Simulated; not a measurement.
Trial structure: CH5AlO (intended: SMILES C[O][AlH2]), all coordinates scaled by 1.20.

```xyz
8

C     -1.4265    -0.1117     0.0735
O     -0.1577    -1.1346    -0.3532
Al     1.7753    -0.0497    -0.1523
H     -1.3296     0.2744     1.3485
H     -2.5700    -0.7811    -0.0542
H     -1.4898     0.9465    -0.7390
H      2.7201    -0.0794     1.5145
H      2.4782     0.9356    -1.6378
```
Charge 0, spin multiplicity 1.

Problem. Describe the outcome of relaxing it with PBE-D3(BJ)/def2-TZVP, restricted.

Solution. After 12 energy evaluations the energy has fallen by 469.8 kJ/mol and the intended bonds are there. Against the start: Newly counted as bonds: C1–H4 (1.34 → 1.10 Å), C1–H5 (1.33 → 1.10 Å), C1–H6 (1.34 → 1.10 Å), Al3–H7 (1.92 → 1.59 Å), Al3–H8 (1.92 → 1.59 Å). The end point (Cs): first-order saddle, 138i cm⁻¹. The lowest imaginary mode moves mainly H6, H4, H7, H8, O2. The symmetry of the start probably held the run here.
Pushed off the saddle, the structure relaxes by a further 9.67 kJ/mol and now the bonds are those of the previous point (now against before: sorted bond angles differing by up to 45°). The end point (Cs): minimum.

Final geometry:
```xyz
8

C     -1.2653    -0.0032     0.0159
O      0.0145    -0.3324     0.5202
Al     1.5821    -0.0061    -0.0669
H     -1.8167     0.5976     0.7578
H     -1.8421    -0.9238    -0.1715
H     -1.2175     0.5719    -0.9269
H      2.7742    -0.5638     0.8182
H      1.7340     0.8143    -1.4268
```

Bonds are judged by distance (1.2 times the sum of covalent radii, 1.32 for bridging hydrogen, 1.5 where pieces are held stiffly; atoms across a flat four-ring of two O, N, S or halogen bridges, and doubly bridged s-block atoms, are not joined).
